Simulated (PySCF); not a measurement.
PySCF input for TiOCl₂, SMILES [O]=[Ti]([Cl])[Cl], multiplicity 1, r2SCAN/def2-TZVPD. Geometry optimised at TPSSh-D3(BJ)/def2-SVP. The multiplicity is an assumed one; other spin states were not compared.

```python
import numpy as np
from pyscf import gto, scf, dft, lo
from pyscf.data import radii
from pyscf.prop.polarizability import rks as pol

mol = gto.M(
    atom='''
    Ti   -0.10608346    0.30930139   -0.00000000
    O     0.11003839    1.88140790   -0.00000001
    Cl    0.04275085   -0.64282041   -2.00363905
    Cl    0.04275085   -0.64282041    2.00363905
    ''',
    basis='def2-TZVPD',
    charge=0,
    spin=0,
    symmetry=True,
    max_memory=1600,
    verbose=4,
)
mf = dft.RKS(mol, xc='r2scan').density_fit(auxbasis='def2-universal-jkfit')
mf.grids.level = 4
mf.conv_tol = 1e-10
mf.max_cycle = 100
mf.kernel()
mf.analyze()

# [left out here: the lines that compute and print the populations, bond orders and multipoles]
```

Log of the run:

```
PySCF version 2.14.0

[INPUT] verbose = 4
[INPUT] num. atoms = 4
[INPUT] num. electrons = 64
[INPUT] charge = 0
[INPUT] spin (= nelec alpha-beta = 2S) = 0
[INPUT] symmetry True subgroup None
[INPUT] Mole.unit = angstrom
[INPUT] Symbol           X                Y                Z      unit          X                Y                Z       unit  Magmom
[INPUT]  1 Ti    -0.106083460000   0.309301390000   0.000000000000 AA   -0.200468685746   0.584494917047   0.000000000000 Bohr   0.0
[INPUT]  2 O      0.110038390000   1.881407900000  -0.000000010000 AA    0.207942420288   3.555345659593  -0.000000018897 Bohr   0.0
[INPUT]  3 Cl     0.042750850000  -0.642820410000  -2.003639050000 AA    0.080787398092  -1.214754522181  -3.786329056984 Bohr   0.0
[INPUT]  4 Cl     0.042750850000  -0.642820410000   2.003639050000 AA    0.080787398092  -1.214754522181   3.786329056984 Bohr   0.0

nuclear repulsion = 319.537539463071
point group symmetry = Cs
symmetry origin: [-2.95269708e-09 -4.72431527e-09 -2.36215758e-09]
symmetry axis x: [1.00000000e+00 6.67168030e-10 6.46862432e-11]
symmetry axis y: [ 6.67168030e-10 -1.00000000e+00 -1.63558562e-09]
symmetry axis z: [ 6.46862421e-11  1.63558556e-09 -1.00000000e+00]
num. orbitals of irrep A' = 105
num. orbitals of irrep A" = 75
number of shells = 62
number of NR pGTOs = 294
number of NR cGTOs = 180
basis = def2-TZVPD
ecp = {}


[settings echo left out]
init E= -1845.24379599621
HOMO (A") = -0.374598017195168  LUMO (A') = -0.182317255238123  gap/eV = 5.23223
cycle= 1 E= -1844.83963410106  delta_E= 0.404  |g|= 1.39  |ddm|= 2.31
HOMO (A") = -0.292580793608083  LUMO (A") = -0.281835594576432  gap/eV = 0.29239
cycle= 2 E= -1828.5742508966  delta_E= 16.3  |g|= 9.14  |ddm|= 3.49
HOMO (A") = -0.19410213928596  LUMO (A') = -0.157534621017192  gap/eV = 0.99505
cycle= 3 E= -1842.87813837234  delta_E= -14.3  |g|= 3.61  |ddm|= 2.72
HOMO (A") = -0.266499284544345  LUMO (A') = -0.195581705885459  gap/eV = 1.92977
[...]
MO #108 (A" #44), energy= 1.42409986791882 occ= 0
MO #109 (A' #65), energy= 1.43440262845654 occ= 0
MO #110 (A" #45), energy= 1.45892085978435 occ= 0
MO #111 (A' #66), energy= 1.48305900913883 occ= 0
MO #112 (A' #67), energy= 1.60013020061676 occ= 0
MO #113 (A" #46), energy= 1.68052062304453 occ= 0
MO #114 (A" #47), energy= 1.74409429577374 occ= 0
MO #115 (A' #68), energy= 1.74990127074587 occ= 0
MO #116 (A' #69), energy= 1.82273269991064 occ= 0
MO #117 (A' #70), energy= 1.89755068932644 occ= 0
MO #118 (A" #48), energy= 1.90465312131878 occ= 0
MO #119 (A' #71), energy= 1.93131396027466 occ= 0
MO #120 (A" #49), energy= 1.93793381170117 occ= 0
MO #121 (A' #72), energy= 1.95259181821096 occ= 0
MO #122 (A' #73), energy= 1.95604777258743 occ= 0
MO #123 (A" #50), energy= 1.98509241349579 occ= 0
MO #124 (A' #74), energy= 1.98935010575383 occ= 0
MO #125 (A" #51), energy= 1.99136907471926 occ= 0
MO #126 (A" #52), energy= 1.99991156539471 occ= 0
MO #127 (A' #75), energy= 2.00521669238613 occ= 0
MO #128 (A" #53), energy= 2.02217252671623 occ= 0
MO #129 (A' #76), energy= 2.02229779575252 occ= 0
MO #130 (A" #54), energy= 2.05471616858703 occ= 0
MO #131 (A' #77), energy= 2.05637524390808 occ= 0
MO #132 (A' #78), energy= 2.08699391429344 occ= 0
MO #133 (A" #55), energy= 2.08822613497641 occ= 0
MO #134 (A' #79), energy= 2.08969848639169 occ= 0
MO #135 (A" #56), energy= 2.08976419726394 occ= 0
MO #136 (A" #57), energy= 2.09697964724652 occ= 0
MO #137 (A' #80), energy= 2.11948542831059 occ= 0
MO #138 (A' #81), energy= 2.13655121391898 occ= 0
MO #139 (A" #58), energy= 2.16546244138626 occ= 0
MO #140 (A' #82), energy= 2.20620221881966 occ= 0
MO #141 (A' #83), energy= 2.26393563068895 occ= 0
MO #142 (A" #59), energy= 2.27836391266231 occ= 0
MO #143 (A' #84), energy= 2.32625843287676 occ= 0
MO #144 (A" #60), energy= 2.34578490918669 occ= 0
MO #145 (A' #85), energy= 2.35240742824157 occ= 0
MO #146 (A" #61), energy= 2.38912132045333 occ= 0
MO #147 (A' #86), energy= 2.40953436048822 occ= 0
MO #148 (A" #62), energy= 2.43687379327382 occ= 0
MO #149 (A' #87), energy= 2.4853745566314 occ= 0
MO #150 (A" #63), energy= 2.51520020780925 occ= 0
MO #151 (A" #64), energy= 2.53144908196296 occ= 0
MO #152 (A' #88), energy= 2.5455141572808 occ= 0
MO #153 (A' #89), energy= 2.66131685382501 occ= 0
MO #154 (A' #90), energy= 2.87012935708429 occ= 0
MO #155 (A" #65), energy= 2.95112990966097 occ= 0
MO #156 (A' #91), energy= 3.10184167526889 occ= 0
MO #157 (A' #92), energy= 3.13343058904934 occ= 0
MO #158 (A" #66), energy= 3.13459822889923 occ= 0
MO #159 (A' #93), energy= 4.22048911169183 occ= 0
MO #160 (A' #94), energy= 5.18790249572768 occ= 0
MO #161 (A" #67), energy= 5.18885177375807 occ= 0
MO #162 (A" #68), energy= 5.22982400576026 occ= 0
MO #163 (A' #95), energy= 5.23775237234209 occ= 0
MO #164 (A' #96), energy= 5.50029119694696 occ= 0
MO #165 (A" #69), energy= 5.52503737360249 occ= 0
MO #166 (A' #97), energy= 5.85506282771475 occ= 0
MO #167 (A" #70), energy= 6.44004786008779 occ= 0
MO #168 (A' #98), energy= 6.45301160688178 occ= 0
MO #169 (A' #99), energy= 6.64071487481513 occ= 0
MO #170 (A" #71), energy= 6.66763974609962 occ= 0
MO #171 (A' #100), energy= 7.10180270685207 occ= 0
MO #172 (A' #101), energy= 10.820668778654 occ= 0
MO #173 (A" #72), energy= 10.8277422267273 occ= 0
MO #174 (A" #73), energy= 10.885739963164 occ= 0
MO #175 (A' #102), energy= 10.8957048222396 occ= 0
MO #176 (A' #103), energy= 11.0547729069496 occ= 0
MO #177 (A" #74), energy= 11.059671916181 occ= 0
MO #178 (A" #75), energy= 25.2961689536418 occ= 0
MO #179 (A' #104), energy= 25.3383274215887 occ= 0
MO #180 (A' #105), energy= 43.7102251473973 occ= 0
 ** Mulliken pop on meta-lowdin orthogonal AOs  **
 ** Mulliken pop  **
pop of  0 Ti 1s           2.00000
pop of  0 Ti 2s           1.99987
pop of  0 Ti 3s           1.99947
pop of  0 Ti 4s           0.26167
pop of  0 Ti 5s           0.00218
pop of  0 Ti 6s           0.00018
pop of  0 Ti 2px          1.99997
pop of  0 Ti 2py          1.99997
pop of  0 Ti 2pz          1.99997
pop of  0 Ti 3px          1.99978
pop of  0 Ti 3py          1.99797
pop of  0 Ti 3pz          1.99956
pop of  0 Ti 4px          0.00761
pop of  0 Ti 4py          0.00382
pop of  0 Ti 4pz          0.00390
pop of  0 Ti 5px          0.00073
pop of  0 Ti 5py          0.00091
pop of  0 Ti 5pz          0.00258
pop of  0 Ti 6px          0.00077
pop of  0 Ti 6py          0.00037
pop of  0 Ti 6pz          0.00015
pop of  0 Ti 3dxy         0.53932
pop of  0 Ti 3dyz         0.63065
pop of  0 Ti 3dz^2        0.46714
pop of  0 Ti 3dxz         0.29018
pop of  0 Ti 3dx2-y2      0.49730
pop of  0 Ti 4dxy         0.00088
pop of  0 Ti 4dyz         0.00059
pop of  0 Ti 4dz^2        0.00134
pop of  0 Ti 4dxz         0.00052
pop of  0 Ti 4dx2-y2      0.00467
pop of  0 Ti 5dxy         0.00027
pop of  0 Ti 5dyz         0.00060
pop of  0 Ti 5dz^2        0.00023
pop of  0 Ti 5dxz         0.00010
pop of  0 Ti 5dx2-y2      0.00017
pop of  0 Ti 6dxy         0.00031
pop of  0 Ti 6dyz         0.00068
pop of  0 Ti 6dz^2        0.00073
pop of  0 Ti 6dxz         0.00070
pop of  0 Ti 6dx2-y2      0.00018
pop of  0 Ti 4f-3         0.00078
pop of  0 Ti 4f-2         0.00046
pop of  0 Ti 4f-1         0.00107
pop of  0 Ti 4f+0         0.00136
pop of  0 Ti 4f+1         0.00065
pop of  0 Ti 4f+2         0.00087
pop of  0 Ti 4f+3         0.00122
pop of  1 O 1s            1.99995
pop of  1 O 2s            1.85394
pop of  1 O 3s            0.00415
pop of  1 O 4s            0.00011
pop of  1 O 5s            0.00059
pop of  1 O 6s            0.00028
pop of  1 O 2px           1.50428
pop of  1 O 2py           1.45459
pop of  1 O 2pz           1.58884
pop of  1 O 3px           0.00162
pop of  1 O 3py           0.00093
pop of  1 O 3pz           0.00246
pop of  1 O 4px           0.00020
pop of  1 O 4py           0.00058
pop of  1 O 4pz           0.00012
pop of  1 O 5px           0.00005
pop of  1 O 5py           0.00015
pop of  1 O 5pz           0.00015
pop of  1 O 3dxy          0.00304
pop of  1 O 3dyz          0.00260
pop of  1 O 3dz^2         0.00066
pop of  1 O 3dxz          0.00007
pop of  1 O 3dx2-y2       0.00198
pop of  1 O 4dxy          0.00092
pop of  1 O 4dyz          0.00065
pop of  1 O 4dz^2         0.00032
pop of  1 O 4dxz          0.00007
pop of  1 O 4dx2-y2       0.00038
pop of  1 O 5dxy          0.00065
pop of  1 O 5dyz          0.00038
pop of  1 O 5dz^2         0.00037
pop of  1 O 5dxz          0.00006
pop of  1 O 5dx2-y2       0.00024
pop of  1 O 4f-3          0.00006
pop of  1 O 4f-2          0.00000
pop of  1 O 4f-1          0.00004
pop of  1 O 4f+0          0.00003
pop of  1 O 4f+1          0.00001
pop of  1 O 4f+2          0.00003
pop of  1 O 4f+3          0.00005
pop of  2 Cl 1s           1.99999
pop of  2 Cl 2s           1.99978
pop of  2 Cl 3s           1.91884
pop of  2 Cl 4s           0.00150
pop of  2 Cl 5s           0.00029
pop of  2 Cl 6s           0.00008
pop of  2 Cl 2px          1.99993
pop of  2 Cl 2py          1.99994
pop of  2 Cl 2pz          1.99993
pop of  2 Cl 3px          1.82382
pop of  2 Cl 3py          1.87015
pop of  2 Cl 3pz          1.78719
pop of  2 Cl 4px          0.00092
pop of  2 Cl 4py          0.00082
pop of  2 Cl 4pz          0.00067
pop of  2 Cl 5px          0.00012
pop of  2 Cl 5py          0.00025
pop of  2 Cl 5pz          0.00059
pop of  2 Cl 6px          0.00006
pop of  2 Cl 6py          0.00012
pop of  2 Cl 6pz          0.00025
pop of  2 Cl 7px          0.00001
pop of  2 Cl 7py          0.00003
pop of  2 Cl 7pz          0.00007
pop of  2 Cl 3dxy         0.00074
pop of  2 Cl 3dyz         0.00451
pop of  2 Cl 3dz^2        0.00512
pop of  2 Cl 3dxz         0.00372
pop of  2 Cl 3dx2-y2      0.00056
pop of  2 Cl 4dxy         0.00020
pop of  2 Cl 4dyz         0.00071
pop of  2 Cl 4dz^2        0.00088
pop of  2 Cl 4dxz         0.00116
pop of  2 Cl 4dx2-y2      0.00017
pop of  2 Cl 5dxy         0.00009
pop of  2 Cl 5dyz         0.00018
pop of  2 Cl 5dz^2        0.00034
pop of  2 Cl 5dxz         0.00052
pop of  2 Cl 5dx2-y2      0.00019
pop of  2 Cl 4f-3         0.00000
pop of  2 Cl 4f-2         0.00007
pop of  2 Cl 4f-1         0.00017
pop of  2 Cl 4f+0         0.00015
pop of  2 Cl 4f+1         0.00009
pop of  2 Cl 4f+2         0.00006
pop of  2 Cl 4f+3         0.00000
pop of  3 Cl 1s           1.99999
pop of  3 Cl 2s           1.99978
pop of  3 Cl 3s           1.91884
pop of  3 Cl 4s           0.00150
pop of  3 Cl 5s           0.00029
pop of  3 Cl 6s           0.00008
pop of  3 Cl 2px          1.99993
pop of  3 Cl 2py          1.99994
pop of  3 Cl 2pz          1.99993
pop of  3 Cl 3px          1.82382
pop of  3 Cl 3py          1.87015
pop of  3 Cl 3pz          1.78719
pop of  3 Cl 4px          0.00092
pop of  3 Cl 4py          0.00082
pop of  3 Cl 4pz          0.00067
pop of  3 Cl 5px          0.00012
pop of  3 Cl 5py          0.00025
pop of  3 Cl 5pz          0.00059
pop of  3 Cl 6px          0.00006
pop of  3 Cl 6py          0.00012
pop of  3 Cl 6pz          0.00025
pop of  3 Cl 7px          0.00001
pop of  3 Cl 7py          0.00003
pop of  3 Cl 7pz          0.00007
pop of  3 Cl 3dxy         0.00074
pop of  3 Cl 3dyz         0.00451
pop of  3 Cl 3dz^2        0.00512
pop of  3 Cl 3dxz         0.00372
pop of  3 Cl 3dx2-y2      0.00056
pop of  3 Cl 4dxy         0.00020
pop of  3 Cl 4dyz         0.00071
pop of  3 Cl 4dz^2        0.00088
pop of  3 Cl 4dxz         0.00116
pop of  3 Cl 4dx2-y2      0.00017
pop of  3 Cl 5dxy         0.00009
pop of  3 Cl 5dyz         0.00018
pop of  3 Cl 5dz^2        0.00034
pop of  3 Cl 5dxz         0.00052
pop of  3 Cl 5dx2-y2      0.00019
pop of  3 Cl 4f-3         0.00000
pop of  3 Cl 4f-2         0.00007
pop of  3 Cl 4f-1         0.00017
pop of  3 Cl 4f+0         0.00015
pop of  3 Cl 4f+1         0.00009
pop of  3 Cl 4f+2         0.00006
pop of  3 Cl 4f+3         0.00000
 [note: PySCF takes these on meta-Lowdin orbitals]
 ** Mulliken atomic charges  **
charge of    0Ti =      1.27562
charge of    1O =     -0.42559
charge of    2Cl =     -0.42502
charge of    3Cl =     -0.42502
Dipole moment(X, Y, Z, Debye): -1.14831, -0.63877,  0.00000
Mulliken charges [ 1.4969 -0.6188 -0.439  -0.439 ] spin [0. 0. 0. 0.]
lowdin charges [ 0.3919 -0.4066  0.0073  0.0073] spin [0. 0. 0. 0.]
meta_lowdin charges [ 1.2756 -0.4256 -0.425  -0.425 ] spin [0. 0. 0. 0.]
IAO charges [ 1.3    -0.4373 -0.4314 -0.4314] spin [0. 0. 0. 0.]
bond order Ti1-O2: Mayer 1.988, Wiberg (Lowdin) 3.128
bond order Ti1-Cl3: Mayer 0.906, Wiberg (Lowdin) 1.775
bond order O2-Cl3: Mayer 0.067, Wiberg (Lowdin) 0.225
bond order Ti1-Cl4: Mayer 0.906, Wiberg (Lowdin) 1.775
bond order O2-Cl4: Mayer 0.067, Wiberg (Lowdin) 0.225
bond order Cl3-Cl4: Mayer 0.024, Wiberg (Lowdin) 0.126
dipole / D [-1.1483 -0.6388  0.    ] traceless quadrupole (Buckingham) / D A [[10.4727 -1.402   0.    ]
 [-1.402  -5.032   0.    ]
 [ 0.      0.     -5.4407]]
ESP charges [ 1.0474 -0.4542 -0.2966 -0.2966]
Isotropic polarizability 64.8148974879
Polarizability anisotropy 34.41335395
```

The run converged.

Cost: around 120 core-seconds (rough).
